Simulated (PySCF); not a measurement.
## A series of derivatives of [SiH3][GeH2][GeH3]

Parent skeleton `[SiH3:1][GeH2:2][GeH3:3]`; one hydrogen on atom 1 is replaced by X. Hydrogens on one atom are averaged.

PySCF calculation with coordinates at the PBE0-D3(BJ)/def2-SVP level and PBE0/pcSseg-1 with gauge-including orbitals; equivalent nuclei averaged, no solvent model, no relativistic terms, one conformer.

Shifts are taken against calculated references (same method and geometry level): TMS for $^{29}$Si and $^{1}$H; $^{73}$Ge against GeMe4.

Parent (X = H): Si1 -98.2, Ge2 -357.5, Ge3 -321.9, H(Si1) 3.74, H(Ge2) 3.49, H(Ge3) 3.67 ppm. Effects are Δδ = δ(X) − δ(H), positive for deshielding.

Task: Order these by the shift of Ge2, most shielded first.
A. X = NHCHO
B. X = OGeH3
C. X = NHCOCH3

Result: B (-6.9 ppm), C (+11.3 ppm), A (+22.1 ppm).

Task: Order these by the shift of Si1, most shielded first.
A. X = NHCHO
B. X = NHCOCH3
C. X = OGeH3

Result: A (+49.6 ppm), B (+52.0 ppm), C (+85.6 ppm).

Run times: 4 timed runs behind this (PBE0/pcSseg-1 NMR shielding; inputs of 11 to 18 atoms) needed 16 s to 2.4 min of wall time each, on one thread of various Arm Neoverse and Intel Xeon processors (where recorded). Some hosts were shared with other jobs.
